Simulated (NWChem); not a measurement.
System: AlNH3F3; SMILES of its parts N.[F][Al]([F])[F]

```xyz
8

Al     0.0000     0.0000     0.2730
F     -0.3812     1.6115     0.5707
F      1.5862    -0.4756     0.5707
F     -1.2050    -1.1359     0.5707
N      0.0000     0.0000    -1.7475
H     -0.7026    -0.6593    -2.1119
H      0.9223    -0.2788    -2.1119
H     -0.2197     0.9382    -2.1119
```
Atoms are numbered in this order, from 1.

Program: NWChem. Pople sets run with spherical d functions. STO-3G and 3-21G are far too small for this property and stand as cheap habits. Structure relaxed at the PBE-D3(BJ)/def2-SVP level. B3LYP is NWChem's, with the RPA form of VWN correlation. Field at 589 nm.

```tsv
level	isotropic polarisability (bohr³)	anisotropy (bohr³)	relative time
B3LYP/STO-3G	14.1	4.2	1
B3LYP/6-31G*	25.1	0.2	5
B3LYP/def2-SVP	24.2	0.4	5
B3LYP/def2-SVPD	33.2	2.4	20
B3LYP/aug-cc-pVDZ	33.2	2.5	40
```

Times are rough ratios from one shared machine.
